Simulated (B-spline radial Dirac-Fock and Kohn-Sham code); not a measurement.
Level of theory: multi-electron Dirac-Fock with separately optimised hole states, Breit and Lamb-shift corrections added in first order; a radial finite-basis atomic code. Free atoms and ions in their tabulated ground configurations, energies from the vacuum level.

Problem. Order these levels by binding energy, lowest first.
A. Pu⁶⁺ 4f5/2
B. La²⁺ 3d5/2
C. Ir⁴⁺ 4s
D. Pd²⁺ 3p1/2
E. Bi 4p1/2
F. At⁴⁺ 4p1/2

Solution. A (525.2 eV), D (597.0 eV), C (758.6 eV), E (820.8 eV), B (860.1 eV), F (957.8 eV).

Values without a named source are computed, but for edge energies of neutral atoms, which are taken from tables.
